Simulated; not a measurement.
# Which is lower?

Two relaxed structures of CH$_{4}$BNSi, singlet (PBE0-D4/def2-TZVP; forces vanish, vibrations not checked).

A:

B1  (0.175, 1.730, -0.255)
Si2  (0.318, -0.145, -0.134)
C3  (-0.933, 0.941, 0.341)
N4  (0.539, -1.813, -0.070)
H5  (0.574, 2.809, -0.548)
H6  (-1.898, 1.195, 0.765)
H7  (1.368, -2.269, -0.411)
H8  (-0.144, -2.448, 0.312)
(Å)

B:

```json
{"atom": "B1", "x (Å)": "0.0246", "y (Å)": "1.1667", "z (Å)": "-0.1222"}
{"atom": "Si2", "x (Å)": "-1.7231", "y (Å)": "0.3978", "z (Å)": "0.7390"}
{"atom": "C3", "x (Å)": "-0.1883", "y (Å)": "-0.2608", "z (Å)": "0.1108"}
{"atom": "N4", "x (Å)": "0.4977", "y (Å)": "-1.3933", "z (Å)": "-0.0889"}
{"atom": "H5", "x (Å)": "0.8380", "y (Å)": "1.9166", "z (Å)": "-0.5609"}
{"atom": "H6", "x (Å)": "-0.9819", "y (Å)": "1.8455", "z (Å)": "0.2663"}
{"atom": "H7", "x (Å)": "1.4110", "y (Å)": "-1.3836", "z (Å)": "-0.5058"}
{"atom": "H8", "x (Å)": "0.1222", "y (Å)": "-2.2889", "z (Å)": "0.1617"}
```

Basis: def2-TZVPP; cores frozen in the correlated methods. B3LYP uses VWN-RPA correlation.

**Question.** Which structure is lower at CCSD(T), and by how much? (Judge from chemistry; the value comes from the calculation.)

**Answer.** By the calculation: A, by 23.3 kJ/mol (electronic energy, against the other). By their contacts, A is CH₄BNSi ([NH2][Si]1[BH][CH]1) and B is CH₄BNSi ([NH2][C]1[BH]2[H][Si]21).

**Question.** Do the other methods give the same order? (Judge from chemistry; the calculation decides.)

**Answer.** The calculation gives: Not all: PBE-D4 gives the other order.

```json
{"method": "PBE-D4", "E(B) − E(A) (kJ/mol)": "-1.3"}
{"method": "r2SCAN-D4", "E(B) − E(A) (kJ/mol)": "16.5"}
{"method": "PBE0-D4", "E(B) − E(A) (kJ/mol)": "6.2"}
{"method": "B3LYP-D4", "E(B) − E(A) (kJ/mol)": "9.7"}
{"method": "wB97M-V", "E(B) − E(A) (kJ/mol)": "12.4"}
{"method": "HF", "E(B) − E(A) (kJ/mol)": "35.8"}
{"method": "MP2", "E(B) − E(A) (kJ/mol)": "26.8"}
{"method": "CCSD", "E(B) − E(A) (kJ/mol)": "25.7"}
{"method": "CCSD(T)", "E(B) − E(A) (kJ/mol)": "23.3"}
```

The T1 diagnostic stays at or below 0.016.

Labels in which every atom is bracketed show which atoms are joined, not bond orders.

For scale, one of the runs: CCSD(T)/def2-TZVPP, 191 basis functions, launched by `dft run in.yaml --threads 2 --pin off --events-out ev --progress --plain --max-ram 4352MiB`. The run took 45 s on 2 CPU threads of an Arm Neoverse V1 (shared host), with 2 GiB of host memory at its peak.
